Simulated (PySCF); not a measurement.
Compound: C7H8N (doublet state).
Atom-mapped SMILES: `[N:1]#[C:2][C@@H:3]1[CH2:4][CH:5]=[C:6][CH2:7][CH2:8]1` (hydrogens: H9 on C3; H10, H11 on C4; H12 on C5; H13, H14 on C7; H15, H16 on C8)

Structure used (GFN2-xTB), in Å, numbered top down from 1:
```
atom  x, y, z in Å
N1    -1.830   -2.836    0.132
C2    -1.273   -1.847    0.272
C3    -0.564   -0.599    0.423
C4    -1.248    0.491   -0.415
C5    -0.355    1.727   -0.482
C6     0.897    1.656   -0.146
C7     1.691    0.515    0.310
C8     0.903   -0.778    0.004
H9    -0.599   -0.313    1.482
H10   -1.424    0.130   -1.433
H11   -2.212    0.758    0.021
H12   -0.832    2.629   -0.831
H13    2.656    0.480   -0.202
H14    1.885    0.599    1.384
H15    0.946   -0.984   -1.067
H16    1.351   -1.621    0.536
```

The hyperfine couplings belong to this conformer and change with its torsions.

Theory: PySCF 2.14.0, UKS B3LYP, pcH-1 on C H N, non-relativistic, mean-field spin-orbit, GIAO. One conformer (not necessarily the lowest) at the GFN2-xTB geometry, without solvent, vibrations or thermal averaging. Couplings are sensitive to structure, and on GFN2-xTB geometries they can be far from those on DFT ones. The SCF solution wasn't tested for stability.

Principal values of hyperfine tensors in MHz (contact and dipolar terms together), for some of the nuclei:

| atom | isotope | A1 | A2 | A3 |
| --- | --- | --- | --- | --- |
| C6 | 13C | 272.42 | 292.74 | 488.69 |
| H12 | 1H | 78.81 | 79.87 | 97.05 |
| C4 | 13C | 52.17 | 53.14 | 76.00 |
| C8 | 13C | 33.83 | 34.30 | 52.83 |
| C7 | 13C | 15.46 | 16.43 | 34.11 |
| H16 | 1H | 11.28 | 14.14 | 20.36 |
| H10 | 1H | -14.07 | -11.47 | -4.54 |
| H14 | 1H | 0.00 | 2.44 | 18.11 |

(1) Split each tensor into its isotropic and traceless parts, and turn a_iso into mT with g = 2.0023.

(2) What spin density at the nucleus of C4 lies behind its contact coupling (g_N = 1.40482)?

(3) H13 (1H, g_N = 5.58569) isn't in the table. Its spin density at the nucleus is 0.008864 bohr⁻³. What is its contact coupling?

(4) Name the largest traceless tensor T of the table and describe it.

(5) In a single crystal, with the field along each principal axis of the tensor of H12 in turn, what first-order splitting does this nucleus give (isotropic g, quadrupole terms neglected)?

Answers

(1) a_iso is a third of the trace, T = A − a_iso, and a(mT) = a(MHz)/(g × 13.996).

```
atom  a_iso (MHz)  a_iso (mT)      T1      T2      T3
  C6       351.28      12.535  -78.86  -58.55  137.40
 H12        85.25       3.042   -6.43   -5.37   11.81
  C4        60.44       2.157   -8.27   -7.30   15.57
  C8        40.32       1.439   -6.49   -6.02   12.51
  C7        22.00       0.785   -6.54   -5.57   12.11
 H16        15.26       0.545   -3.98   -1.12    5.10
 H10       -10.03      -0.358   -4.04   -1.45    5.49
 H14         6.85       0.244   -6.85   -4.41   11.26
```

(2) a_FC = 800.24 MHz bohr³ × g_N × ρ(0)/(2S). With a_FC = 60.44 MHz and 2S = 1, ρ(0) = 0.05376 bohr⁻³.

(3) By the same relation, a_FC = 39.6 MHz. Its full tensor has the principal values 32.38, 33.88, 52.61 MHz.

(4) C6: -78.9, -58.5, 137.4 MHz, rhombic: the two smaller values differ by 15 % of the largest.

(5) 2 lines (I = 1/2), spaced by |A_i|/(g × 13.996): 2.81, 2.85, 3.46 mT along the axes of A1, A2 and A3.

Timing: the PySCF run behind this (16 atoms in its input) took 70 s (wall time) on one thread of Arm Neoverse V1, with a peak memory of 0.97 GiB. The host was shared with other jobs.
